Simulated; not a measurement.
A set of 12 reactions (isomerisation), with CCSD(T)/CBS values in kJ/mol:

```tsv
reaction	ΔE
`C=C[SiH]([SiH3])Cl` → `[SiH3]C1(Cl)C[SiH2]1`	192.0
`SCC1CO1` → `C=C(O)SC`	-59.8
`C=C[SiH]([SiH3])Cl` → `Cl[SiH2][SiH]1CC1`	32.0
`[CH3][Ti]12345678([OH])([C@H]9[C@@H]1[C@@H]2[C@@H]3[C@H]94)[C@H]1[C@@H]5[C@@H]6[C@@H]7[C@H]18` → `C[O][TiH]12345678([C@H]9[C@@H]1[C@@H]2[C@@H]3[C@H]94)[C@H]1[C@@H]5[C@@H]6[C@@H]7[C@H]18`	47.8
`C=C[SiH]([SiH3])Cl` → `C[Si@H]1[SiH2][C@H]1Cl`	185.8
`C=C[SiH]([SiH3])Cl` → `C[Si]1(Cl)C[SiH2]1`	9.4
`SCC1CO1` → `CCSC=O`	-122.6
`SCC1CO1` → `C/C(S)=C/O`	-70.8
`C[N](C)[InH][F]` → `C[NH][In]([CH3])[F]`	-56.5
`C=C[SiH]([SiH3])Cl` → `ClC1C[SiH2][SiH2]1`	126.6
`C=C[SiH]([SiH3])Cl` → `C=C[SiH2][SiH2]Cl`	7.0
`C=C[SiH]([SiH3])Cl` → `[SiH3]/C=C/[SiH2]Cl`	1.6
```

Calculated with an electronic-structure code (gas phase, PBE0-D4/def2-TZVP geometries, no zero-point term in ΔE). CCSD(T)/CBS is the MP2 limit (def2-TZVPP, def2-QZVPP) plus CCSD(T) − MP2 in def2-TZVPP, frozen cores. Double bonds are as drawn, so ΔE can hold a change between cis and trans. Functionals use def2-TZVPP. B3LYP here is the variant with VWN-RPA as its local correlation; programs differ in this. Elements past krypton have def2 core potentials. For In, Ti outer-core shells are correlated without core-valence functions, which leaves a few kJ/mol of doubt a bond. Scalar relativity is left out up to krypton. One conformer a species, not always the lowest. Close contacts that the SMILES don't draw, and that count in the energies: H···Si 1.62 Å in `C[Si@H]1[SiH2][C@H]1Cl`; H···Si 1.62 Å in `C[Si]1(Cl)C[SiH2]1`.

Problem. Give the mean, mean absolute and largest difference (level minus CCSD(T)/CBS, kJ/mol) for: PBE-D4, r2SCAN-D4, PBE0-D4, B3LYP-D4, ωB97X-V, PBE, PBE0, B3LYP, HF/def2-TZVPP, MP2/def2-TZVPP, SCS-MP2/def2-TZVPP, CCSD/def2-TZVPP, HF/CBS(def2), CCSD/CBS(def2). (Best estimate.)

Solution. The program gave:
```json
{"level": "PBE-D4", "mean": "-7.0", "mean absolute": "10.5", "largest": "-28.0"}
{"level": "r2SCAN-D4", "mean": "-3.4", "mean absolute": "5.5", "largest": "-13.7"}
{"level": "PBE0-D4", "mean": "-4.6", "mean absolute": "9.7", "largest": "-18.9"}
{"level": "B3LYP-D4", "mean": "0.4", "mean absolute": "6.8", "largest": "-15.2"}
{"level": "ωB97X-V", "mean": "1.1", "mean absolute": "7.0", "largest": "16.2"}
{"level": "PBE", "mean": "-6.1", "mean absolute": "9.2", "largest": "-23.8"}
{"level": "PBE0", "mean": "-3.9", "mean absolute": "8.9", "largest": "-17.4"}
{"level": "B3LYP", "mean": "2.0", "mean absolute": "8.3", "largest": "18.3"}
{"level": "HF/def2-TZVPP", "mean": "17.5", "mean absolute": "22.7", "largest": "60.6"}
{"level": "MP2/def2-TZVPP", "mean": "-2.9", "mean absolute": "6.1", "largest": "-13.1"}
{"level": "SCS-MP2/def2-TZVPP", "mean": "2.2", "mean absolute": "4.0", "largest": "9.3"}
{"level": "CCSD/def2-TZVPP", "mean": "3.3", "mean absolute": "4.6", "largest": "8.3"}
{"level": "HF/CBS(def2)", "mean": "17.5", "mean absolute": "22.9", "largest": "61.0"}
{"level": "CCSD/CBS(def2)", "mean": "2.2", "mean absolute": "3.5", "largest": "6.7"}
```

The largest T1 diagnostic in the set is 0.018, for `C[O][TiH]12345678([C@H]9[C@@H]1[C@@H]2[C@@H]3[C@H]94)[C@H]1[C@@H]5[C@@H]6[C@@H]7[C@H]18` (customary mark 0.02).

CCSD(T)/CBS is a level of theory with its own doubt, and the functionals carry their triple-zeta basis error, so these figures describe this set and don't rank the functionals.

Wall times of runs on species here (11 to 27 atoms): PBE-D4/def2-TZVPP single point (16 runs), 1.7 to 5.5 s each on 2 to 11 threads, plus one NVIDIA H100 GPU for 2 of the runs; r2SCAN-D4/def2-TZVPP single point (16 runs), 2.6 to 9.5 s each on 2 to 11 threads, plus one NVIDIA H100 GPU for 2 of the runs; B3LYP-D4/def2-TZVPP single point (16 runs), 3.1 to 11 s each on 2 to 11 threads, plus one NVIDIA H100 GPU for 2 of the runs; MP2/def2-QZVPP single point (16 runs), 8.5 to 52 s each on 2 to 11 threads, plus one NVIDIA H100 GPU for 3 of the runs; PBE0-D4/def2-TZVP relaxation (16 runs), 17 to 56 s each on 2 to 11 threads, plus one NVIDIA H100 GPU for 3 of the runs; CCSD(T)/def2-TZVPP single point (16 runs), 14 s to 4.4 min each on 2 to 11 threads, plus one NVIDIA H100 GPU for 3 of the runs. They ran on various AMD EPYC, Arm Neoverse and Intel Xeon processors (where recorded). Some hosts and some GPUs were shared, so the times are rough. The program was a development build.
